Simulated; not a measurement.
A nudged elastic band was laid between two geometries of CH₄AlClF₂ (9 atoms, charge 0, multiplicity 1).

All numbers below come from an electronic-structure code, RKS PBE-D4/def2-SVP.

```json
{
  "movable images": "7",
  "climbing image": "yes",
  "spring": "5.0 eV/Å²",
  "optimiser": "quadratic models (default)",
  "start path": "through a guess of the saddle point",
  "force threshold": "0.05 eV/Å",
  "iteration limit": "60",
  "end points": "relaxed"
}
```

First end point:

```xyz
9
Properties=species:S:1:pos:R:3
Al -0.072 -0.116 0.094
Cl -0.164 0.011 2.306
F 1.418 0.387 -0.496
C -1.713 0.013 -0.926
H -2.553 -0.522 -0.436
H -2.014 1.076 -1.039
H -1.583 -0.404 -1.947
F 0.278 -2.021 0.559
H 0.225 -1.720 1.514
```

Last end point:

```xyz
9
Properties=species:S:1:pos:R:3
Al 0.004 -0.483 -0.176
Cl -0.106 0.053 2.313
F 1.458 0.196 -0.666
C -1.705 -0.023 -0.963
H -2.449 -0.835 -0.836
H -2.116 0.891 -0.486
H -1.602 0.186 -2.049
F 0.228 -2.044 0.564
H 0.111 -1.237 1.930
```

**Question.** Which bonds break or form, and what moves?

**Answer.** Bonds broken: F8–H9. Bonds formed: Cl2–H9.

**Question.** What energy profile does the band end with?

**Answer.** The forces met the threshold. The highest image is number 8 of 0 to 8, 2.3 kcal/mol above the first end and 0.0 kcal/mol above the last; the last end lies 2.3 kcal/mol above the first. The highest image is an end point: on this band no image between the ends rises above it. Between wells the path still climbs a hump at image 3, 0.10 eV above the well before it. The orbitals stay closed-shell, which can raise the energy where a bond breaks towards radicals; this wasn't checked here.

```tsv
image	path coordinate (Å)	energy (kcal/mol)	F8–H9 (Å)	Cl2–H9 (Å)
0	0.00	0.0	1.00	1.94
1	0.22	0.2	1.02	1.85
2	0.43	1.5	1.14	1.63
3	0.65	2.3	1.35	1.45
4	0.88	2.1	1.60	1.36
5	1.12	2.1	1.59	1.36
6	1.35	2.2	1.61	1.36
7	1.59	2.3	1.58	1.37
8	1.82	2.3	1.59	1.36
```

Run time: 4.7 min on 2 threads of Arm Neoverse V1, with other jobs on the host, peak memory 0.14 GiB.
